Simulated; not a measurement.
Removal energies from the einsteinium ion Es5+, [Rn] 5f8, by Delta-SCF beside the eigenvalue of the level emptied. Calculated with a radial shooting solver on a logarithmic mesh with Libxc functionals: scalar-relativistic Kohn-Sham, LDA (Slater exchange, Perdew-Wang correlation), spin-polarised, spherical densities, finite nucleus; Fermi nuclear charge, rms radius of each element as measured or else 0.836 A^(1/3) + 0.57 fm. Open shells are filled with parallel spins first.

removed from         final configuration  Delta-SCF (eV)  -eigenvalue (eV)
5f                              [Rn] 5f7          75.117            66.031
6p                          [Hg] 5f8 6p5          87.648            80.739
6s            [Xe] 4f14 5d10 5f8 6s1 6p6          125.61            117.68
5d             [Xe] 4f14 5d9 5f8 6s2 6p6          206.75            196.28

Time and hardware: 5 timed runs behind this needed 0.23 to 0.28 s of wall time each (median 0.25 s), on one thread (processor not recorded).
